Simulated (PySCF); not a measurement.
Fine-structure interval along the 17-electron series

Calculated with PySCF 2.14 and a two-component X2C-1e Hamiltonian (Gaussian nucleus, no Breit or QED terms), each ion in its own even-tempered basis scaled to its charge; GMP2 freezes 1s2 and drops the highest virtual spinors. Values in cm⁻¹.

```tsv
ion	configuration	GHF (screened spin-orbit)	GMP2 (screened spin-orbit)	GHF (bare spin-orbit)
No⁸⁵⁺	[Ne] 3s2 3p5	14214000	14213000	14580000
Lr⁸⁶⁺	[Ne] 3s2 3p5	14978000	14977000	15363000
Rf⁸⁷⁺	[Ne] 3s2 3p5	15783000	15781000	16187000
```

Between Z = 102 and Z = 104 the GHF (bare spin-orbit) value grows as Z to the power 5.39.
